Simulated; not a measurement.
All-electron atom: Pu III in [Hg] 5f6 6p4 6d2 (not the ground configuration). Method: Dirac Kohn-Sham, PBEsol, spin-unpolarised, spherical densities, finite nucleus; open shells fill j = l - 1/2 first; Fermi nuclear charge, rms radius 5.8948 fm; computed with a radial shooting solver on a logarithmic mesh with Libxc functionals.

Spin-orbit splittings of the eigenvalues, e(l+1/2) - e(l-1/2), with zeta = 2 splitting/(2l+1) and mean radii in bohr:

[
 {"shell": "2p", "occ.": "6", "splitting (eV)": "4259", "zeta (eV)": "2839", "<r> j=l-1/2": "0.04414", "<r> j=l+1/2": "0.05464"},
 {"shell": "3p", "occ.": "6", "splitting (eV)": "986.7", "zeta (eV)": "657.8", "<r> j=l-1/2": "0.1337", "<r> j=l+1/2": "0.1525"},
 {"shell": "3d", "occ.": "10", "splitting (eV)": "197.9", "zeta (eV)": "79.17", "<r> j=l-1/2": "0.1313", "<r> j=l+1/2": "0.1369"},
 {"shell": "4p", "occ.": "6", "splitting (eV)": "260.1", "zeta (eV)": "173.4", "<r> j=l-1/2": "0.3070", "<r> j=l+1/2": "0.3441"},
 {"shell": "4d", "occ.": "10", "splitting (eV)": "47.54", "zeta (eV)": "19.02", "<r> j=l-1/2": "0.3399", "<r> j=l+1/2": "0.3508"},
 {"shell": "4f", "occ.": "14", "splitting (eV)": "12.62", "zeta (eV)": "3.606", "<r> j=l-1/2": "0.3380", "<r> j=l+1/2": "0.3433"},
 {"shell": "5p", "occ.": "6", "splitting (eV)": "63.23", "zeta (eV)": "42.15", "<r> j=l-1/2": "0.6642", "<r> j=l+1/2": "0.7440"},
 {"shell": "5d", "occ.": "10", "splitting (eV)": "9.390", "zeta (eV)": "3.756", "<r> j=l-1/2": "0.8287", "<r> j=l+1/2": "0.8569"},
 {"shell": "5f", "occ.": "6", "splitting (eV)": "1.075", "zeta (eV)": "0.3073", "<r> j=l-1/2": "1.323", "<r> j=l+1/2": "1.362"},
 {"shell": "6p", "occ.": "4", "splitting (eV)": "10.32", "zeta (eV)": "6.881", "<r> j=l-1/2": "1.572", "<r> j=l+1/2": "1.806"},
 {"shell": "6d", "occ.": "2", "splitting (eV)": "0.7819", "zeta (eV)": "0.3127", "<r> j=l-1/2": "2.572", "<r> j=l+1/2": "2.678"},
 {"shell": "7p", "occ.": "0", "splitting (eV)": "1.519", "zeta (eV)": "1.013", "<r> j=l-1/2": "3.973", "<r> j=l+1/2": "4.459"}
]

Cost: the run behind this took 0.28 s (wall time) on one thread (processor not recorded).
